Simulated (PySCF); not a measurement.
**Radial density of Rn⁴⁷⁺ (radon, charge +47)**

UHF, [Kr] 4d3, high-spin 4F determinant. Computed with PySCF 2.14 in an even-tempered Gaussian basis (18 s from 5.6 bohr⁻², ratio 2.5; 14 p from 7.3 bohr⁻², ratio 2.5; 8 d from 7.3 bohr⁻², ratio 2.5; 4 f from 32 bohr⁻², ratio 2.7; 3 g from 47 bohr⁻², ratio 2.7), with scalar relativity by spin-free X2C-1e.

| r (bohr) | 4πr²ρ (e/bohr) | 4πr²(ρα − ρβ) |
| --- | --- | --- |
| 0.0144 | 113.8 | 0.0091 |
| 0.0242 | 115.2 | 0.1071 |
| 0.0407 | 162.1 | 0.8478 |
| 0.0684 | 132.8 | 3.5808 |
| 0.115 | 145.0 | 3.9851 |
| 0.194 | 83.47 | 0.6015 |
| 0.326 | 50.75 | 11.9818 |
| 0.548 | 6.896 | 1.9153 |
| 0.921 | 0.01847 | 0.0076 |

Densities and radii are taken from the X2C orbitals without a picture-change correction, which distorts them close to the nucleus.

Spin-orbit coupling is strong in this species (close to jj coupling), so the high-spin LS determinant is a model state, not a physical level.
